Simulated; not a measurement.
**A basis-limit estimate, worked out**

An elementary step of C2H8AlNO, closed shell (C₂H₈AlNO ([CH3][NH][Al]([CH3])[OH]) → CH₃AlO ([CH2][Al][OH]) + CH₅N ([CH3][NH2]) (still joined by a long Al–N bond); bonds formed: N2–H5; bonds broken: C4–H5; bonds weakened to dative contacts: Al1–N2). “Start” is the structure reached by relaxing down from the saddle towards the reactants; PBE0-D4/def2-TZVP structures. The saddle:

```xyz
13
angstrom
Al -1.1093 0.6758 -0.0898
N 0.5445 -0.1904 -0.6475
C 0.9223 -1.4664 -0.0542
C -0.0654 1.9589 0.7445
H 0.7767 0.7214 0.1485
O -2.5444 -0.2221 -0.1490
H 0.9268 -0.0807 -1.5784
H 0.3834 -2.3092 -0.4962
H 1.9952 -1.6540 -0.1467
H 0.6844 -1.4401 1.0142
H -0.3271 2.4843 1.6608
H 0.4438 2.6429 0.0549
H -2.6310 -1.1202 -0.4613
```

Computed with an electronic-structure code (basis: def2-TZVPP and def2-QZVPP); correlated methods freeze the cores.

Energies in eV:

| quantity | saddle | start |
| --- | --- | --- |
| Hartree–Fock, triple zeta (X = 3) | -12290.89625 | -12294.65497 |
| Hartree–Fock, quadruple zeta (X = 4) | -12291.37551 | -12295.14499 |
| MP2 correlation, X = 3 | -24.87892 | -24.21903 |
| MP2 correlation, X = 4 | -26.61527 | -25.94791 |
| CCSD(T) correlation, X = 3 | -26.83651 | -26.22012 |

(1) Work out the barrier at the basis limit: extrapolate Hartree–Fock as E(X) = E∞ + A exp(−7.88 √X) and the MP2 correlation as E(X) = E∞ + B X^−2.97 (the exponents that Neese and Valeev fitted for def2-TZVPP and QZVPP), then add CCSD(T) − MP2 in triple zeta.

T1 diagnostic: at most 0.014.

Answers

(1) Each step is linear, so take the differences first (saddle − start): Hartree–Fock 3.75872 (X = 3) and 3.76948 (X = 4); MP2 correlation -0.65989 and -0.66736; CCSD(T) correlation -0.61639.
Two points give E∞ = E(4) + w [E(4) − E(3)], with w = 1/(exp(7.88 (2 − √3)) − 1) = 0.1377 for Hartree–Fock and w = 1/((4/3)^2.97 − 1) = 0.7407 for the correlation.
Hartree–Fock: 3.76948 + 0.1377 × 0.01076 = 3.7710 eV.
MP2 correlation: -0.66736 + 0.7407 × (-0.00747) = -0.6729 eV.
CCSD(T) − MP2: -0.61639 − (-0.65989) = 0.0435 eV.
Sum: 3.7710 + (-0.6729) + 0.0435 = 3.1416 eV, or 72.45 kcal/mol. Plain CCSD(T) in triple zeta gives 3.1423 eV, so the larger basis shifts the result by -0.0007 eV.

Labels in which every atom is bracketed show which atoms are joined, not bond orders.

For scale, one of the runs: CCSD(T)/def2-TZVPP, 278 basis functions, launched by `dft run in.yaml --threads 8 --pin off --events-out ev --progress --plain --max-ram 19148MiB`. The run took 66 s on 8 CPU threads of a Oxide Virtual Turin-like (shared host), with 7.9 GiB of host memory at its peak.
